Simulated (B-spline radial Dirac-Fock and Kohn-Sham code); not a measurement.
Photoelectron lines of Bh⁵⁺ at 9920 eV

System: the Bh⁵⁺ ion, [Rn] 5f14 6d2 (predicted ground configuration).

The run's input, task.json:

```json
{"items": [{
  "Z": 107,
  "q": 5,
  "cfg": [[1, 0, 2], [2, 0, 2], [2, 1, 6], [3, 0, 2], [3, 1, 6], [3, 2, 10], [4, 0, 2], [4, 1, 6], [4, 2, 10], [4, 3, 14], [5, 0, 2], [5, 1, 6], [5, 2, 10], [5, 3, 14], [6, 0, 2], [6, 1, 6], [6, 2, 2]],
  "A": 270,
  "rrms": 5.9733,
  "do": ["binding", "quiet", "photo"],
  "hv": [26.0, 37.8, 46.6, 52.6, 104.0, 119.0, 209.0, 258.0, 308.0, 341.0, 369.0, 397.0, 612.0, 1430.0, 1640.0, 2750.0, 7930.0, 8370.0, 9920.0, 12500.0, 35600.0, 37100.0, 39600.0, 57100.0]
}]}
```

Command: `python xray_run.py task.json out`

Method: Dirac-Hartree-Slater photoionisation with all multipoles and Dirac-Fock thresholds. Computed with an atomic code on a B-spline grid. The asymmetry parameter β is from the dipole term alone. Kinetic energies are from the vacuum level. Open shells are spread statistically over j, without multiplet splitting.

The last column is dσ/dΩ = σ/(4π) · [1 − (β/2) P₂(cos θ)] at θ = 90° from the beam of unpolarised light.

```
subshell  electrons  binding (eV)  kinetic (eV)  σ (kb)     β  dσ/dΩ (kb/sr)
      3s          2        9073.6         846.4    5.41  1.35          0.575
   3p1/2          2        8589.6        1330.4    8.03  1.15          0.823
   3p3/2          4        6594.1        3325.9    21.8  1.36           2.33
   3d3/2          4        5859.0        4061.0    24.0  1.17           2.47
   3d5/2          6        5502.2        4417.8    30.0  1.25           3.13
      4s          2        2603.0        7317.0    2.01  1.52          0.220
   4p1/2          2        2373.0        7547.0    2.74  1.67          0.309
   4p3/2          4        1811.0        8109.0    6.09  1.66          0.685
   4d3/2          4        1455.2        8464.8    5.19  1.43          0.561
   4d5/2          6        1360.1        8559.9    6.51  1.34          0.691
   4f5/2          6         891.0        9029.0    1.57  0.97          0.155
   4f7/2          8         864.3        9055.7    1.85  0.92          0.181
      5s          2         696.9        9223.1   0.630  1.55         0.0696
   5p1/2          2         596.5        9323.5   0.806  1.71         0.0916
   5p3/2          4         444.7        9475.3    1.66  1.70          0.188
   5d3/2          4         297.0        9623.0    1.20  1.47          0.131
   5d5/2          6         274.6        9645.4    1.49  1.34          0.158
   5f5/2          6         102.5        9817.5   0.273  0.96         0.0269
   5f7/2          8         98.48        9821.5   0.316  0.90         0.0308
      6s          2         165.9        9754.1   0.147  1.56         0.0162
   6p1/2          2         129.9        9790.1   0.166  1.72         0.0189
   6p3/2          4         99.56        9820.4   0.307  1.71         0.0349
   6d3/2        0.8         60.67        9859.3  0.0305  1.47        0.00332
   6d5/2        1.2         58.52        9861.5  0.0368  1.34        0.00391
```

Branching ratios of the spin-orbit partners (statistical value in brackets): 3p 2.72 (2.00), 3d 1.25 (1.50), 4p 2.22 (2.00), 4d 1.25 (1.50), 4f 1.18 (1.33), 5p 2.06 (2.00), 5d 1.23 (1.50), 5f 1.16 (1.33), 6p 1.84 (2.00), 6d 1.21 (1.50).

Run: 4.0 s of CPU time on 1 thread of Intel(R) Xeon(R) 6975P-C (shared host), peak memory 0.48 GiB.
